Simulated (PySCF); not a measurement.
# From a computed spectrum to the compound

A species of 5 atoms with charge 1 has these harmonic modes (PBE0, small Gaussian bases with core potentials, PySCF 2.14.0):

```
cm⁻¹  km/mol  symmetry
 141     7.7        b1
 396     0.5        b2
 405    26.8        a1
 640     7.2        b2
 794    31.6        b1
 838    92.2        a1
 935   130.2        a1
1011   249.1        b2
2022   551.6        a1
```

(1) Which species is it, and in which structure?

Results:

(1) [Lu(CO3)]+ (singlet in the valence; each metal's 4f electrons, 14 of them, lie in its core potential, out of spins and levels):
```xyz
5

Lu    0.0000    0.0000   -0.5931
O     1.1026    0.0000    1.0268
O    -1.1026    0.0000    1.0268
C     0.0000    0.0000    1.8630
O     0.0000    0.0000    3.0354
```
Ideal gas at 298.15 K and 1 bar: S = 306.3 J/(mol K), Cp = 66.2 J/(mol K), H − H(0 K) = 14.2 kJ/mol (rigid rotor, harmonic modes, spin degeneracy alone, that of the 4f electrons in the core included). An lcecp potential fixes the number of 4f electrons, so in runs with it no electron can move into or out of that shell.
 This is one of several that fit.
